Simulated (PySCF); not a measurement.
C3H8N, charge -1, singlet, at a GFN2-xTB geometry (a state made from the parent by changing its charge) (in this run its highest filled SCF level lies above zero, so its values depend strongly on the basis, on diffuse functions most of all); PBE0/6-31G, TDDFT (PySCF).

Input for PySCF:
```python
from pyscf import gto, scf, dft, tdscf

mol = gto.M(
    atom='''
C    -1.05784195    0.88350601    0.43499676
C    -0.05820122   -0.08755071   -0.35589122
C     1.36955242    0.34488321    0.02732890
N    -0.20254920   -1.43620977   -0.14162307
H    -0.86542305    1.93827027    0.21350186
H    -0.94833135    0.71875847    1.50702898
H    -2.08652034    0.65210295    0.15586601
H    -0.20375707    0.29587151   -1.47023479
H     1.53222596    1.41043689   -0.15715424
H     1.53840873    0.13456875    1.08212879
H     2.08973378   -0.22959894   -0.55203133
H    -1.15954784   -1.71197265   -0.42635033
''',
    basis='6-31g',
    charge=-1,
    verbose=4,
)

mf = dft.RKS(mol)
mf.xc = 'pbe0'
mf.kernel()
td = mf.TDDFT()
td.nstates = 5
td.kernel()
td.analyze()
```

It wrote (shortened):

```
PySCF version 2.14.0

[INPUT] verbose = 4
[INPUT] num. atoms = 12
[INPUT] num. electrons = 34
[INPUT] charge = -1
[INPUT] spin (= nelec alpha-beta = 2S) = 0
[INPUT] symmetry False subgroup None
[INPUT] Mole.unit = angstrom
[INPUT] Symbol           X                Y                Z      unit          X                Y                Z       unit  Magmom
[INPUT]  1 C     -1.057841950000   0.883506010000   0.434996760000 AA   -1.999031568576   1.669584388307   0.822024741473 Bohr   0.0
[INPUT]  2 C     -0.058201220000  -0.087550710000  -0.355891220000 AA   -0.109984365916  -0.165446863911  -0.672536935937 Bohr   0.0
[INPUT]  3 C      1.369552420000   0.344883210000   0.027328900000 AA    2.588078987035   0.651734811861   0.051644136286 Bohr   0.0
[INPUT]  4 N     -0.202549200000  -1.436209770000  -0.141623070000 AA   -0.382762514750  -2.714043122725  -0.267628815220 Bohr   0.0
[INPUT]  5 H     -0.865423050000   1.938270270000   0.213501860000 AA   -1.635412546386   3.662799965687   0.403460042485 Bohr   0.0
[INPUT]  6 H     -0.948331350000   0.718758470000   1.507028980000 AA   -1.792086526839   1.358256658011   2.847872033983 Bohr   0.0
[INPUT]  7 H     -2.086520340000   0.652102950000   0.155866010000 AA   -3.942951995934   1.232295980521   0.294544071029 Bohr   0.0
[INPUT]  8 H     -0.203757070000   0.295871510000  -1.470234790000 AA   -0.385045058244   0.559116121962  -2.778341091907 Bohr   0.0
[INPUT]  9 H      1.532225960000   1.410436890000  -0.157154240000 AA    2.895487425349   2.665339438083  -0.296978472914 Bohr   0.0
[INPUT] 10 H      1.538408730000   0.134568750000   1.082128790000 AA    2.907171167340   0.254298082425   2.044927044607 Bohr   0.0
[INPUT] 11 H      2.089733780000  -0.229598940000  -0.552031330000 AA    3.949024517452  -0.433879115090  -1.043188025879 Bohr   0.0
[INPUT] 12 H     -1.159547840000  -1.711972650000  -0.426350330000 AA   -2.191227845931  -3.235159441246  -0.805685356818 Bohr   0.0

nuclear repulsion = 126.46798394098
number of shells = 36
number of NR pGTOs = 120
number of NR cGTOs = 52
basis = 6-31g
ecp = {}

******** <class 'pyscf.dft.rks.RKS'> ********
method = RKS
initial guess = minao
damping factor = 0
level_shift factor = 0
DIIS = <class 'pyscf.scf.diis.CDIIS'>
diis_start_cycle = 1
diis_space = 8
diis_damp = 0
SCF conv_tol = 1e-09
SCF conv_tol_grad = None
SCF max_cycles = 50
direct_scf = True
direct_scf_tol = 1e-13
XC library pyscf.dft.libxc version 7.1.2
    S. Lehtola, C. Steigemann, M. J. T. Oliveira, and M. A. L. Marques,  SoftwareX 7, 1–5 (2018)
XC functionals = pbe0
    C. Adamo and V. Barone,  J. Chem. Phys. 110, 6158 (1999)
    M. Ernzerhof and G. E. Scuseria,  J. Chem. Phys. 110, 5029 (1999)
radial grids:
    Treutler-Ahlrichs [JCP 102, 346 (1995); DOI:10.1063/1.469408] (M4) radial grids

becke partition: Becke, JCP 88, 2547 (1988); DOI:10.1063/1.454033
pruning grids: <function nwchem_prune>
grids dens level: 3
symmetrized grids: False
atomic radii adjust function: <function treutler_atomic_radii_adjust>
small_rho_cutoff = 0
Set gradient conv threshold to 3.16228e-05
Initial guess from minao.
tot grids = 134720
init E= -173.659563877503
  HOMO = -0.233345502160811  LUMO = 0.0445965732911  gap/eV = 7.56319
cycle= 1 E= -173.390778727326  delta_E= 0.269  |g|= 0.736  |ddm|= 2.99
  HOMO = 0.26186593968918  LUMO = 0.320724033497048  gap/eV = 1.60161
cycle= 2 E= -173.04246832939  delta_E= 0.348  |g|= 1.32  |ddm|= 7.39
  HOMO = 0.0796603942278922  LUMO = 0.293354268916682  gap/eV = 5.81491
cycle= 3 E= -173.530276077627  delta_E= -0.488  |g|= 0.198  |ddm|= 6.41
  HOMO = 0.0898876787269456  LUMO = 0.280658798770206  gap/eV = 5.19115
cycle= 4 E= -173.540281591083  delta_E= -0.01  |g|= 0.0624  |ddm|= 0.456
  HOMO = 0.0903815121799225  LUMO = 0.284562436587728  gap/eV = 5.28393
cycle= 5 E= -173.541306167822  delta_E= -0.00102  |g|= 0.00769  |ddm|= 0.0853
  HOMO = 0.0891112094253588  LUMO = 0.285150213425171  gap/eV = 5.33449
cycle= 6 E= -173.541329035232  delta_E= -2.29e-05  |g|= 0.00274  |ddm|= 0.0316
  HOMO = 0.0891411477879511  LUMO = 0.285226053637704  gap/eV = 5.33574
cycle= 7 E= -173.54133108498  delta_E= -2.05e-06  |g|= 0.000728  |ddm|= 0.0058
  HOMO = 0.0890988274191229  LUMO = 0.285201836893363  gap/eV = 5.33623
cycle= 8 E= -173.541331279419  delta_E= -1.94e-07  |g|= 0.000101  |ddm|= 0.00263
  HOMO = 0.0891231888167643  LUMO = 0.285199304301262  gap/eV = 5.33550
cycle= 9 E= -173.541331287108  delta_E= -7.69e-09  |g|= 4.06e-05  |ddm|= 0.000875
  HOMO = 0.0891265012666025  LUMO = 0.285200476037516  gap/eV = 5.33544
cycle= 10 E= -173.541331287627  delta_E= -5.19e-10  |g|= 1.49e-05  |ddm|= 0.000136
  HOMO = 0.0891282859031834  LUMO = 0.28520125700771  gap/eV = 5.33542
Extra cycle  E= -173.541331287617  delta_E= 1.06e-11  |g|= 1.73e-05  |ddm|= 4.78e-05
converged SCF energy = -173.541331287617

******** <class 'pyscf.tdscf.rks.TDDFT'> for <class 'pyscf.dft.rks.RKS'> ********
nstates = 5 singlet
deg_eia_thresh = 1.000e-03
wfnsym = None
conv_tol = 1e-05
eigh lindep = 1e-12
eigh level_shift = 0
eigh max_cycle = 100

Excitation energies (eV)
[4.13005419 5.45840412 5.64373845 5.76157867 5.81715592]

** Singlet excitation energies and oscillator strengths **
Excited State   1:      4.13005 eV    300.20 nm  f=0.0194
      17 -> 18        0.69726
Excited State   2:      5.45840 eV    227.14 nm  f=0.0331
      17 -> 19        0.67248
Excited State   3:      5.64374 eV    219.68 nm  f=0.0064
      16 -> 18        0.15973
      17 -> 19       -0.10400
      17 -> 20       -0.67457
Excited State   4:      5.76158 eV    215.19 nm  f=0.0342
      16 -> 18       -0.67800
      17 -> 20       -0.15317
Excited State   5:      5.81716 eV    213.14 nm  f=0.0259
      17 -> 19        0.10141
      17 -> 21        0.67473
      17 -> 23        0.14142

** Transition electric dipole moments (AU) **
state          X           Y           Z        Dip. S.      Osc.
  1         0.0903     -0.4272      0.0317      0.1916      0.0194
  2         0.1053     -0.0140      0.4862      0.2477      0.0331
  3         0.1574      0.0926     -0.1130      0.0461      0.0064
  4         0.4403      0.1957     -0.1015      0.2425      0.0342
  5        -0.0954      0.1994      0.3642      0.1815      0.0259

** Transition velocity dipole moments (imaginary part, AU) **
state          X           Y           Z        Dip. S.      Osc.
  1         0.0252     -0.0570     -0.0148      0.0041      0.0180
  2         0.0183     -0.0217      0.0590      0.0043      0.0142
  3         0.0115      0.0199     -0.0123      0.0007      0.0022
  4         0.1165      0.0212     -0.0219      0.0145      0.0456
  5        -0.0151      0.0199      0.0609      0.0043      0.0135

** Transition magnetic dipole moments (imaginary part, AU) **
state          X           Y           Z
  1        -0.3593      0.1229     -0.2779
  2        -0.0945      0.1019     -0.0825
  3         0.0320      0.2422      0.3282
  4        -0.1151     -0.1367     -0.6747
  5        -0.2486     -0.2287      0.0413
```
